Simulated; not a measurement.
C3H7ClSi can be A, `[SiH3][C@H]1C[C@@H]1Cl`, or B, `[SiH3]/C=C\CCl`.

Calculated with an electronic-structure code (gas phase, PBE0-D4/def2-TZVP geometries, no zero-point term in ΔE). CCSD(T)/CBS adds triple-zeta CCSD(T) − MP2 to the extrapolated MP2 energy (def2 sets, frozen cores). Functionals use def2-TZVPP. B3LYP here is the variant with VWN-RPA as its local correlation; programs differ in this. One conformer a species, not always the lowest.

(1) Which is lower in electronic energy at CCSD(T)/CBS, and by how much? (Best estimate.)

(2) Give E(B) − E(A) in kJ/mol with PBE0-D4, CCSD/def2-TZVPP, ωB97M-V, r2SCAN-D4, CCSD(T)/def2-TZVPP, B3LYP-D4, B2PLYP. (An estimate is asked.)

Largest T1 diagnostic: 0.011.

Results:

(1) The calculation gave: B, by 24.1 kJ/mol.

(2) The program gave: PBE0-D4 -8.6, CCSD/def2-TZVPP -22.0, ωB97M-V -15.4, r2SCAN-D4 -15.2, CCSD(T)/def2-TZVPP -22.9, B3LYP-D4 -31.9, B2PLYP -26.9. None reverses the order clearly.

In def2-TZVPP, CCSD(T) changes the Hartree–Fock value by +13.0 kJ/mol (the triples alone add −0.9 kJ/mol) and MP2 changes it by +25.4 kJ/mol. From PBE to PBE0 (25 % exact exchange), in def2-TZVPP and without D4, E(B) − E(A) moves by +7.0 kJ/mol.

Wall-clock times of runs on species here (12 atoms): PBE0-D4/def2-TZVPP single point (2 runs), 2.6 to 3.6 s each; PBE0-D4/def2-TZVP vibrational analysis, 3.3 min. They ran on 4 threads of Arm Neoverse V2 or Intel Xeon Platinum 8488C. The hosts were shared, so the times are rough. The program was a development build.
